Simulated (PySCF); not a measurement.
Compound: 1-propylpiperidine, C₈H₁₇N.
Atom-mapped SMILES: `[CH3:1][CH2:2][CH2:3][N:4]1[CH2:5][CH2:6][CH2:7][CH2:8][CH2:9]1` (hydrogens: H10, H11, H12 on C1; H13, H14 on C2; H15, H16 on C3; H17, H18 on C5; H19, H20 on C6; H21, H22 on C7; H23, H24 on C8; H25, H26 on C9)

Geometry (PBE0-D3(BJ)/def2-SVP, Å), atoms numbered from 1 in this order:
```xyz
26
C8H17N angstrom
C      3.881    0.036    0.375
C      2.426   -0.281    0.680
C      1.467    0.419   -0.274
N      0.072    0.277    0.078
C     -0.767    1.264   -0.569
C     -2.193    1.216   -0.041
C     -2.782   -0.180   -0.201
C     -1.851   -1.210    0.424
C     -0.438   -1.065   -0.118
H      4.085    1.116    0.461
H      4.152   -0.268   -0.649
H      4.561   -0.485    1.065
H      2.277   -1.372    0.638
H      2.168    0.025    1.707
H      1.664    0.075   -1.318
H      1.701    1.497   -0.266
H     -0.333    2.261   -0.391
H     -0.783    1.119   -1.677
H     -2.180    1.491    1.027
H     -2.807    1.966   -0.564
H     -3.788   -0.235    0.247
H     -2.904   -0.403   -1.276
H     -2.214   -2.234    0.239
H     -1.823   -1.068    1.518
H     -0.429   -1.339   -1.202
H      0.227   -1.780    0.389
```

Computed, not measured: PBE0-D3(BJ)/def2-SVP geometry optimisation, gas phase (PySCF 2.14.0).

Take the most abundant isotopes and a rigid rotor. The values belong to one conformer with, in the numbering `[CH3:1][CH2:2][CH2:3][N:4]1[CH2:5][CH2:6][CH2:7][CH2:8][CH2:9]1`, C1–C2–C3–N4 -173°, C2–C3–N4–C5 162°, C3–N4–C5–C6 -172°, N4–C5–C6–C7 -56°, C5–C6–C7–C8 53°, C6–C7–C8–C9 -53°.

**Question.** What are A, B and C (cm⁻¹)?

**Answer.** Ia = 130.24, Ib = 620.47, Ic = 704.94 u·Å²; 505379 MHz·u·Å²/I gives 3880, 814.5 and 716.9 MHz, that is A = 0.12943, B = 0.02717, C = 0.02391 cm⁻¹.

**Question.** What kind of rotor is it?

**Answer.** A near-prolate asymmetric top: κ = (2 × 814.5 − 3880 − 716.9)/(3880 − 716.9) = -0.94.

**Question.** What does the inertial defect say?

**Answer.** Not planar: Δ = Ic − Ia − Ib = -45.78 u·Å². For a rigid frame Δ = −2 Σ m c², so Σ m c² = 22.89 u·Å² lies off the ab plane: 15.26 from hydrogen and 7.62 from heavier atoms. The atom farthest from that plane is 1.51 Å away.

**Question.** Give the other two planar moments, Paa and Pbb, and the rms extents of the mass along the axes.

**Answer.** Paa = Σ m a² = (Ib + Ic − Ia)/2 = 597.58 and Pbb = Σ m b² = (Ia + Ic − Ib)/2 = 107.35 u·Å². With the mass M = 127.14 u, the rms extents √(P/M) along a, b and c are 2.17, 0.92, 0.42 Å.

**Question.** List the rotational levels J(Ka,Kc) to J = 3 (MHz).

**Answer.** Above 0(0,0):
J = 1: 1(0,1) 1531, 1(1,1) 4597, 1(1,0) 4695
J = 2: 2(0,2) 4592, 2(1,2) 7562, 2(1,1) 7855, 2(2,1) 17053, 2(2,0) 17055
J = 3: 3(0,3) 9177, 3(1,3) 12009, 3(1,2) 12594, 3(2,2) 21647, 3(2,1) 21658, 3(3,1) 37221, 3(3,0) 37221
Those of J = 1 are B + C, A + C and A + B.

**Question.** Predict some low-J microwave lines.

**Answer.** The dipole components are |μa| = 0.00 D, |μb| = 0.00 D, |μc| = 0.29 D. Intensities carry the squares of the components, which stand as 0.00 : 0.00 : 1.00 (a : b : c). Some lines, for components of 0.1 D or more:

```tsv
type	branch	J(Ka,Kc)	MHz	lower level (cm⁻¹)
c	Q	4(1,4) ← 4(0,4)	2655	0.510
c	Q	1(1,1) ← 1(0,1)	3066	0.051
c	R	2(1,1) ← 1(0,1)	6324	0.051
c	Q	5(2,4) ← 5(1,4)	8621	0.894
c	Q	4(2,3) ← 4(1,3)	8860	0.631
c	Q	2(2,1) ← 2(1,1)	9197	0.262
c	R	4(1,3) ← 3(0,3)	9734	0.306
c	Q	4(3,2) ← 4(2,2)	15546	0.927
c	Q	3(3,1) ← 3(2,1)	15563	0.722
c	R	5(2,3) ← 4(1,3)	16592	0.631
c	R	4(3,2) ← 3(2,2)	21705	0.722
c	Q	5(4,2) ← 5(3,2)	21795	1.702
c	Q	4(4,1) ← 4(3,1)	21798	1.446
c	R	5(3,2) ← 4(2,2)	23212	0.927
c	R	5(3,3) ← 4(2,3)	23245	0.926
c	R	4(4,1) ← 3(3,1)	27928	1.242
c	R	5(4,2) ← 4(3,2)	29460	1.446
c	R	5(5,0) ← 4(4,0)	35689	2.173
c	R	5(5,1) ← 4(4,1)	35689	2.173
```

**Question.** Estimate the classical rotational partition function at 100 K, 298.15 K and 500 K.

**Answer.** Point group C1, symmetry number σ = 1; q = (√π/σ)·√((kT/h)³/(ABC)), k/h = 20836.6 MHz/K: 112000 at 100 K, 577000 at 298.15 K, 1250000 at 500 K.

No frequency check. Constants of a rigid frame at the computed geometry: no zero-point averaging, no centrifugal distortion. A rigid rotor knows nothing of internal rotation, which can split or shift real lines. Quadrupole hyperfine structure (14N) is left out.

The PBE0-D3(BJ)/def2-SVP geometry optimisation behind this (26 atoms in its input) needed 5.9 min (wall time) on one thread (processor not recorded).
